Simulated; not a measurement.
Series GaH2X: PBE-D4/def2-TZVP single points on relaxed structures, gas phase. Binding counts from free atoms in the multiplicity of their measured ground term, without zero-point energy. A dash marks a value that wasn't run or was left out as unsound. The structures are stationary points that may keep the symmetry of their start. Remarks come from the PBE and PBE0 runs and from stability tests at other levels; not every state was tested. HOMO above LUMO (over both spins in singlets and doublets, within one spin in higher multiplets; at PBE or PBE0), or a gap under 0.15 eV within one spin, warns that the state may not be the lowest or that an electron is smeared out.

| species | atoms | state | geometry | HOMO (eV) | LUMO (eV) | gap (eV) | vertical IE (eV) | vertical triplet (eV) | binding per atom (eV) | point group (within 0.1 Å) | remarks |
| --- | --- | --- | --- | --- | --- | --- | --- | --- | --- | --- | --- |
| GaH2(OMe) (CH5GaO) | 8 | singlet | B3LYP-D4/def2-TZVP | -6.40 | -1.98 | 4.42 | 9.89 | 4.73 | 3.35 | – | gap within one spin near zero at PBE or PBE0 (+1 doublet), gap within one spin near zero at PBE or PBE0 (triplet) |
| GaH2(SMe) (CH5GaS) | 8 | singlet | PBE0-D4/def2-TZVP | -6.01 | -2.11 | 3.90 | 9.22 | 4.16 | 3.18 | – | gap within one spin near zero at PBE or PBE0 (triplet) |
| GaH2Et (C2H7Ga) | 10 | singlet | PBE0-D4/def2-SVP | -6.31 | -2.25 | 4.06 | 9.42 | – | 3.44 | – | gap within one spin near zero at PBE or PBE0 (triplet), HOMO above LUMO (triplet) |
| GaH2(CH2SiH3) (CH7GaSi) | 10 | singlet | PBE0-D4/def2-SVP | -6.84 | -2.38 | 4.46 | 9.74 | – | 3.06 | – | gap within one spin near zero at PBE or PBE0 (+1 doublet), gap within one spin near zero at PBE or PBE0 (triplet), HOMO above LUMO (triplet) |
| GaH2(OEt) (C2H7GaO) | 11 | singlet | r2SCAN-D4/def2-SVP | -6.42 | -1.97 | 4.45 | 9.66 | 4.70 | 3.63 | – | gap within one spin near zero at PBE or PBE0 (triplet) |
| GaH2(NMe2) (C2H8GaN) | 12 | singlet | r2SCAN-D4/def2-SVP | -5.18 | -1.58 | 3.60 | 8.24 | 3.80 | 3.55 | C2v | – |
| GaH2(nPr) (C3H9Ga) | 13 | singlet | PBE0-D4/def2-SVP | -6.33 | -2.24 | 4.09 | 9.30 | – | 3.65 | – | gap within one spin near zero at PBE or PBE0 (triplet), HOMO above LUMO (triplet) |
| GaH2(iPr) (C3H9Ga) | 13 | singlet | PBE0-D4/def2-SVP | -6.01 | -2.23 | 3.78 | 8.96 | 3.84 | 3.65 | – | – |

The gap (eV) runs from 3.60 (GaH2(NMe2)) to 4.46 (GaH2(CH2SiH3)). The vertical IE (eV) runs from 8.24 (GaH2(NMe2)) to 9.89 (GaH2(OMe)). The vertical triplet (eV) runs from 3.80 (GaH2(NMe2)) to 4.73 (GaH2(OMe)).

Wall time of the runs, where recorded: PBE0-D4/def2-TZVP single point (8 runs, 8 to 13 atoms), 1.4 to 11 s each; PBE-D4/def2-TZVP single point (21 runs, 8 to 13 atoms), 0.9 to 15 s each; PBE0-D4/def2-SVP relaxation (4 runs, 10 to 13 atoms), 5.5 to 11 s each; PBE0-D4/def2-TZVP relaxation (8 atoms), 9 s; B3LYP-D4/def2-TZVP relaxation (8 atoms), 16 s; r2SCAN-D4/def2-SVP relaxation (2 runs, 11 to 12 atoms), 6.5 s to 1.8 min each. They ran on 4 threads of various Arm Neoverse and Intel Xeon processors. Launch command: `dft run in.yaml --threads 4 --pin off --events-out ev --progress --plain --max-ram 3916MiB`. Each time covers all that its run computed. The hosts were shared with other jobs. The program was a development build.
